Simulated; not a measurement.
Relaxation path of Ge3Se2 (start arrangement: trigonal bipyramid, atoms in the order Ge-Ge-Se-Ge-Se). Level of theory: B3LYP (VWN5)-D3(BJ)/def2-TZVP, restricted.

```xyz
5

Ge     1.4354     0.0000     0.0000
Ge    -0.7177     1.2431     0.0000
Se    -0.7177    -1.2431     0.0000
Ge     0.0000     0.0000     2.0386
Se     0.0000     0.0000    -2.0386
```
Charge 0, spin multiplicity 1.

Energy above the end point at the optimiser's evaluations (trial steps that it rejected included):

```csv
evaluation,kcal/mol
1,62.62
2,31.13
3,14.23
4,6.33
5,3.34
6,1.89
7,0.99
8,2.10
9,0.17
10,0.11
11,0.00
12,0.00
13,0.00
```

Distances along the way (Å):

```tsv
evaluation	Se3–Se5
1	2.49
3	3.17
5	3.71
8	3.71
10	3.57
13	3.60
```

Outcome: the atoms rearrange to a network that is three-dimensional, 8 bonds (1 Ge with 3 neighbours, 2 Ge with 4 neighbours, 1 Se with 2 neighbours, 1 Se with 3 neighbours); minimum (Cs). The multiplicity was held at 1; other spin states were not compared, and one may lie lower. Another start of this set ends 17.2 kcal/mol lower at this level (three-dimensional, 8 bonds (2 Ge with 3 neighbours, 1 Ge with 4 neighbours, 2 Se with 3 neighbours); C2v).
